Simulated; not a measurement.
Gas-phase electronic energies from the program, PBE0-D4/def2-TZVP geometries. CBS: MP2 limit from def2 TZ/QZ plus the TZ coupled-cluster correction, frozen cores. DFT in def2-TZVPP. def2 core potentials past Kr. For Sn outer-core shells are correlated without core-valence functions, which leaves a few kJ/mol of doubt a bond. One conformer a species, not always the lowest.

Reaction (cleavage of the Sn–Si bond): `CC[SiH2][SnH3]` + `CCO` → `CC[O][SnH3]` + `CC[SiH3]`

CCSD(T)/CBS gives +2.8 kcal/mol.

Q: Another level gave +6.4 kcal/mol. Which?
A. PBE/def2-TZVPP
B. PBE0-D4/def2-TZVPP
C. CCSD(T)/def2-TZVPP
D. SCS-MP2/def2-TZVPP

A: B. PBE0-D4 6.4, CCSD(T)/def2-TZVPP 2.8, PBE 5.4, SCS-MP2/def2-TZVPP 0.9 kcal/mol.

Largest T1 diagnostic among the species: 0.013.

In def2-TZVPP, CCSD(T) changes the Hartree–Fock value by +3.2 kcal/mol (the triples alone add −0.0 kcal/mol) and MP2 changes it by +2.9 kcal/mol.

CCSD(T)/CBS has its own doubt, a few kJ/mol and more with outer-core shells, so smaller differences from it don't rank the levels.

Wall times of runs on species here: PBE0-D4/def2-TZVP vibrational analysis (3 runs), 63 s to 2.9 min each. They ran on 2 to 4 threads of Arm Neoverse V1 (where recorded). Some shared hosts; development build.
